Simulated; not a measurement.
Computed with an electronic-structure code on PBE0-D4/def2-TZVP structures; ΔE is electronic, products minus reactants. CBS: MP2 limit from def2 TZ/QZ plus the TZ coupled-cluster correction, frozen cores. This one scheme is used for every species. Functionals use def2-TZVPP. B3LYP here is the variant with VWN-RPA as its local correlation; programs differ in this. Triplets are unrestricted, without spin–orbit coupling. For Br outer-core shells are correlated without core-valence functions, which leaves a few kJ/mol of doubt a bond. Scalar relativity is left out up to krypton. One conformer a species, not always the lowest.

`CO[Si](C)(O)Br` → `[CH2]` (triplet) + `C[Si](O)(O)Br`  (formal loss of a carbene)

`CO[Si](C)(O)Br`:

Z-matrix (Å, degrees):
```
C
O 1 1.409
H 1 1.094 2 111.2
H 1 1.095 2 111.3 3 -121.5
H 1 1.091 2 108.0 3 119.5
Si 2 1.627 1 126.9 3 55.7
O 6 1.626 2 108.2 1 -170.1
C 6 1.842 2 114.3 1 69.1
Br 6 2.242 2 107.0 1 -51.6
H 7 0.959 6 117.9 2 55.6
H 8 1.091 6 110.5 2 -178.9
H 8 1.093 6 109.8 2 61.2
H 8 1.092 6 110.8 2 -59.0
```

`[CH2]` (triplet):

Z-matrix (Å, degrees):
```
C
H 1 1.079
H 1 1.079 2 134.9
```

`C[Si](O)(O)Br`:

```xyz
10

C    -1.074    0.503    0.791
Si    0.363   -0.080   -0.200
O     0.188   -1.593   -0.797
O     0.564    0.967   -1.429
Br    2.196   -0.129    1.094
H    -1.233   -0.141    1.657
H    -1.975    0.486    0.173
H    -0.910    1.523    1.141
H     0.646   -2.302   -0.345
H     1.234    0.766   -2.084
```

```json
{"level": "PBE0-D4", "ΔE (eV)": "3.93"}
{"level": "B3LYP-D4", "ΔE (eV)": "3.94"}
{"level": "ωB97X-V", "ΔE (eV)": "4.11"}
{"level": "B2PLYP", "ΔE (eV)": "3.87"}
{"level": "PBE", "ΔE (eV)": "3.95"}
{"level": "PBE0", "ΔE (eV)": "3.86"}
{"level": "HF/def2-TZVPP", "ΔE (eV)": "2.52"}
{"level": "SCS-MP2/def2-TZVPP", "ΔE (eV)": "3.99"}
```

(1) What does CCSD(T)/CBS give? (Estimate.)

Largest T1 diagnostic among the species: 0.011.

Answers

(1) The program gave: +3.95 eV. The listed levels differ from it by -0.02, -0.01, 0.16, -0.08, 0.00, -0.09, -1.43, 0.04 eV.

The D4 term adds +0.12 eV with B3LYP and +0.07 eV with PBE0; it sums over pairs of atoms, weighted by their polarisabilities, and B3LYP, whose exchange is more repulsive, gets the larger term. In def2-TZVPP, CCSD(T) changes the Hartree–Fock value by +1.33 eV (the triples alone add +0.11 eV) and MP2 changes it by +1.42 eV.

CCSD(T)/CBS has its own doubt, a few kJ/mol and more with outer-core shells, so smaller differences from it don't rank the levels.

Wall-clock times of runs on species here (3 to 13 atoms): wB97X-V/def2-TZVPP single point (3 runs), 0.96 to 12 s each on 2 threads, plus one NVIDIA H100 GPU for one of the runs; B3LYP-D4/def2-TZVPP single point (3 runs), 0.66 to 8 s each on 2 threads, plus one NVIDIA H100 GPU for one of the runs; CCSD(T)/def2-TZVPP single point (3 runs), 1 to 11 s each on 2 threads, plus one NVIDIA H100 GPU for 2 of the runs; PBE0-D4/def2-TZVP vibrational analysis (2 runs), 1.9 to 87 s each on 2 threads, plus one NVIDIA H100 GPU for one of the runs. The processor was AMD EPYC 7R13. The hosts and some GPUs were shared, and the program was a development build.
